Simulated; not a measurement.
Ionisation ladder of astatine, from At I to At XII. Each ion is in the ground configuration listed by NIST, and IE = E(next ion) - E(this ion). Calculated with a radial shooting solver on a logarithmic mesh with Libxc functionals: Dirac Kohn-Sham, BLYP, spin-unpolarised, spherical densities, point nucleus; open shells are shared between the two j in proportion to 2j + 1.

| species | configuration | E (hartree) | IE, Delta-SCF (eV) | -e(HOMO) (eV) | HOMO | IE, NIST (eV) | kind | error (eV) |
|---|---|---|---|---|---|---|---|---|
| At I | [Hg] 6p5 | -22928.7858 | 10.549 | 5.737 | 6p3/2 | 9.318 | exp. | +1.231 |
| At II | [Hg] 6p4 | -22928.3981 | 18.807 | 13.417 | 6p3/2 | 17.88 | semi-emp. | +0.927 |
| At III | [Hg] 6p3 | -22927.7070 | 27.814 | 21.944 | 6p3/2 | 26.58 | semi-emp. | +1.234 |
| At IV | [Hg] 6p2 | -22926.6848 | 37.423 | 31.129 | 6p3/2 | 39.650 | semi-emp. | -2.227 |
| At V | [Hg] 6p1 | -22925.3096 | 47.543 | 40.859 | 6p3/2 | 50.390 | semi-emp. | -2.847 |
| At VI | [Hg] | -22923.5624 | 75.181 | 68.918 | 6s1/2 | 72 | theory | +3.181 |
| At VII | [Xe] 4f14 5d10 6s1 | -22920.7995 | 87.969 | 81.508 | 6s1/2 | 85 | theory | +2.869 |
| At VIII | [Xe] 4f14 5d10 | -22917.5667 | 132.63 | 121.17 | 5d5/2 | 130 | theory | +2.5 |
| At IX | [Xe] 4f14 5d9 | -22912.6927 | 152.64 | 140.78 | 5d5/2 | 149 | theory | +3.6 |
| At X | [Xe] 4f14 5d8 | -22907.0834 | 173.25 | 161.01 | 5d5/2 | 169 | theory | +4.2 |
| At XI | [Xe] 4f14 5d7 | -22900.7166 | 194.44 | 181.84 | 5d5/2 | 192 | theory | +2.3 |
| At XII | [Xe] 4f14 5d6 | -22893.5712 | 216.16 | 203.21 | 5d5/2 | 212 | theory | +4.2 |

Reference values: NIST Atomic Spectra Database (exp. = measured, semi-emp. = semi-empirical, theory = theoretical value adopted there). Errors are taken from the NIST values before rounding. The ionisation energy per charge of the ion left behind rises most, in proportion, at At VIII ([Xe] 4f14 5d10), from 12.567 to 16.579 eV. Against the entries that are not theoretical the mean signed error is +2.4 % and the largest +13.2 %. Spin polarisation and multiplet splitting are left out, so open shells lie too high by an amount that depends on their filling. Sharing an open shell by 2j + 1 raises it above the true ground level by a part of the spin-orbit splitting, which enters the differences from NIST.

Beside tabulated values, note that spin-unpolarised runs miss the spin-polarisation part of the exchange energy of open shells.

Timing: 13 timed runs behind this took 0.19 to 6.1 s of wall time each (median 0.21 s), on one thread (processor not recorded).
